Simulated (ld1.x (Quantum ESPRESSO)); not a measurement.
## Logarithmic derivatives: At, TM

ld1.x (Quantum ESPRESSO) 7.5 input, shortened:

```
&input
   title='At', zed=85., rel=1, dft='PBE', iswitch=3,
   config='[Xe] 4f14 5d10 6s2 6p5 6d-2'
 /
 &inputp
   pseudotype=2, tm=.true., lloc=0,
   nlcc=.true.
 /
3
6P  2  1   5.00   0.00  2.30  2.30  0.0
6D  3  2  -2.00   0.15  2.30  2.30  0.0
6S  1  0   2.00   0.00  1.60  1.60  0.0
 &test
   configts(1)='6s2 6p5'
 /
```

The phase is arctan(r·u′/u) with u = r·R(r), unwrapped; energies in Ry, scanned from -3 to 5 Ry. A pole is an energy at which the radial function vanishes at the test radius. The pseudo phase is shifted by a multiple of π to meet the all-electron one at the reference energy, and phase errors are pseudo minus all-electron; the curves can meet again beyond the range given. Levels narrower than the energy grid can be missing from the lists of poles.

| channel | radius (bohr) | reference energy (Ry) | poles, all-electron | poles, pseudo | unbroken range about the reference energy with phases within 0.05 rad | phase error 1 Ry above the reference energy (rad) |
| --- | --- | --- | --- | --- | --- | --- |
| s | 2.49 | -1.42 | -0.33 | -0.34 | below 2.1 | -0.002 |
| p | 2.49 | -0.49 | 1.64 | 1.55 | below 3.5 | -0.004 |
| d | 2.49 | 0.15 | -2.83, 4.66 | 3.21 | -2.3 to 0.8 | -0.182 |

Note: ghost state, extra bound levels that the all-electron valence spectrum of the same l lacks: d at -4305.5 eV. A true bound ghost makes a file unfit for plane-wave use.

Phases in the p channel:

| E (Ry) | all-electron | pseudo |
| --- | --- | --- |
| -3.00 | 1.273 | 1.271 |
| -2.52 | 1.225 | 1.223 |
| -2.04 | 1.149 | 1.146 |
| -1.56 | 1.005 | 1.002 |
| -1.08 | 0.660 | 0.656 |
| -0.60 | -0.255 | -0.256 |
| -0.12 | -1.044 | -1.046 |
| 0.36 | -1.330 | -1.333 |
| 0.84 | -1.459 | -1.464 |
| 1.32 | -1.534 | -1.542 |
| 1.80 | -1.587 | -1.598 |
| 2.28 | -1.629 | -1.645 |
| 2.76 | -1.667 | -1.692 |
| 3.24 | -1.707 | -1.745 |
| 3.72 | -1.752 | -1.816 |
| 4.20 | -1.809 | -1.933 |
| 4.68 | -1.893 | -2.182 |

Run time: the run behind this took 1.6 s (wall time) on one thread (processor not recorded).
